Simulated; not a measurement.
Input (CCSD(T)/aug-cc-pVDZ):

Input:
```yaml
crystal:
  periodic: [false, false, false]
  atoms:
    - {symbol: F, position_ang: [1.00312475, -0.21259832, 1.66046507]}
    - {symbol: C, position_ang: [0.82365139, -0.30798279, 0.44756352]}
    - {symbol: C, position_ang: [-0.29770210, 0.08564303, -0.33800353]}
    - {symbol: F, position_ang: [-0.23531034, 1.15498915, -1.00873377]}
    - {symbol: F, position_ang: [-1.11844727, -0.79416432, -0.72477130]}
basis:
  gaussian:
    orbitals: aug-cc-pVDZ
total_charge: 1
magnetization: {spin_polarized: false}
correlation: {method: ccsd_t, electrons: outside_noble_gas}
output: {forces: true}
```

Output:

```
WARN dft: RAYON_NUM_THREADS=1 ignored (pool sized by the plan → 1); use --threads N
Functional definition: HF
integrals: 0.19 GiB planned
1107 factors; integrals over basis functions are off by at most 5.4e-4 eV
mean field: 0.39 GiB planned
mean field evaluation 1: about -10161.6742 eV, gradient 4.9e1 eV
mean field evaluation 2: about -10161.7575 eV, gradient 4.9e1 eV
mean field evaluation 4: about -10166.0381 eV, gradient 4.0e0 eV
mean field evaluation 8: about -10166.1163 eV, gradient 5.8e-1 eV
mean field evaluation 16: about -10166.1185 eV, gradient 1.6e-6 eV
mean field evaluation 32: about -10153.1505 eV, gradient 4.2e1 eV
mean field -10166.11853839 eV, -373.5979654431 hartree, gradient 1.6e-6 eV, S^2 0.000000; 1 other end points of the search recorded, 0 dependent functions left out; unrestricted orbitals would lower it
5 core orbitals not correlated
reference -10166.11853839 eV, -373.5979654431 hartree; 14, 14 occupied and 96, 96 virtual orbitals, 1107 factors
densities: 0.94 GiB planned
second order -22.53941449 eV of doubles, -0.00000000 eV of singles
coupled cluster: 0.63 GiB planned
cycle   1  -22.19192857 eV  change    3.5e-1 eV  update   1.5e-1
cycle   2  -22.86420854 eV  change   -6.7e-1 eV  update   5.0e-2
cycle   3  -23.06740932 eV  change   -2.0e-1 eV  update   3.0e-2
cycle   4  -23.05448496 eV  change    1.3e-2 eV  update   8.9e-3
cycle   5  -23.04260699 eV  change    1.2e-2 eV  update   4.5e-3
cycle   6  -23.04630422 eV  change   -3.7e-3 eV  update   1.7e-3
cycle   7  -23.04698708 eV  change   -6.8e-4 eV  update   1.0e-3
cycle   8  -23.04607595 eV  change    9.1e-4 eV  update   3.8e-4
cycle   9  -23.04635587 eV  change   -2.8e-4 eV  update   2.0e-4
cycle  10  -23.04639691 eV  change   -4.1e-5 eV  update   5.9e-5
cycle  11  -23.04636201 eV  change    3.5e-5 eV  update   2.6e-5
cycle  12  -23.04638100 eV  change   -1.9e-5 eV  update   9.2e-6
cycle  13  -23.04637722 eV  change    3.8e-6 eV  update   4.0e-6
cycle  14  -23.04637640 eV  change    8.2e-7 eV  update   1.6e-6
coupled cluster: 0.64 GiB planned
perturbative correction -0.81780497 eV, -0.0300537782 hartree
the calculation of the forces begins
Total energy: -10189.98271976 eV, -374.4749579327 hartree
Atom 0 at     1.003125    -0.212598     1.660465 Å, force     0.148448     0.105477     1.185690 eV/Å
Atom 1 at     0.823651    -0.307983     0.447564 Å, force     0.631484    -0.396341    -0.756591 eV/Å
Atom 2 at    -0.297702     0.085643    -0.338004 Å, force    -0.251846     0.196825     0.567779 eV/Å
Atom 3 at    -0.235310     1.154989    -1.008734 Å, force     0.123153     0.901593    -0.622937 eV/Å
Atom 4 at    -1.118447    -0.794164    -0.724771 Å, force    -0.651239    -0.807554    -0.373940 eV/Å
Dipole moment:     0.165294    -0.040002     0.239496 e Å
```
